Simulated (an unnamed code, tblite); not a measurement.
Forces on Co(NO)(CO)3 (CoC₃NO₄) at its r2SCAN-D4/def2-SVP geometry. Charge 0, multiplicity 1.

The xTB rows come from tblite. LC-ωPBE has ω = 0.4 bohr⁻¹.

GFN2-xTB (tblite), largest force 1.85 eV/Å:

```xyz
9
positions Å, forces eV/Å
Co   -0.112    0.105    0.059   -1.059    0.981    0.564
N    -1.236    1.145    0.658    1.268   -1.169   -0.679
O    -2.026    1.872    1.081   -0.490    0.451    0.263
C     0.032    0.087   -1.727    0.079   -0.001   -1.073
O     0.106    0.094   -2.871   -0.046   -0.009    0.777
C    -0.384   -1.616    0.472   -0.176   -1.036    0.257
O    -0.581   -2.711    0.752    0.140    0.742   -0.193
C     1.567    0.405    0.606    1.007    0.191    0.334
O     2.634    0.618    0.970   -0.722   -0.150   -0.250
```

r2SCAN-D4/def2-TZVP (unnamed code), largest force 0.60 eV/Å:

```
Co -0.048 0.044 0.026
N -0.243 0.225 0.130
O 0.172 -0.157 -0.093
C 0.088 -0.043 -0.593
O -0.046 0.003 0.584
C -0.047 -0.590 0.112
O 0.094 0.561 -0.138
C 0.579 0.058 0.153
O -0.548 -0.101 -0.180
```

LC-ωPBE/def2-TZVP (unnamed code), largest force 2.00 eV/Å:

```
Co -0.959 0.888 0.511
N -0.417 0.380 0.225
O 1.230 -1.131 -0.659
C 0.151 -0.008 -1.991
O -0.125 -0.009 1.875
C -0.319 -1.915 0.471
O 0.322 1.794 -0.457
C 1.867 0.347 0.618
O -1.749 -0.346 -0.594
```

Wall-clock times with 9 atoms in the input: LC-wPBE/def2-TZVP single point in the unnamed code, 3.6 s on 4 threads; r2SCAN-D4/def2-TZVP single point in the unnamed code, 3.6 s on 4 threads. They ran on Intel Xeon 6975P-C. The hosts were shared with other jobs. The unnamed code was a development build.
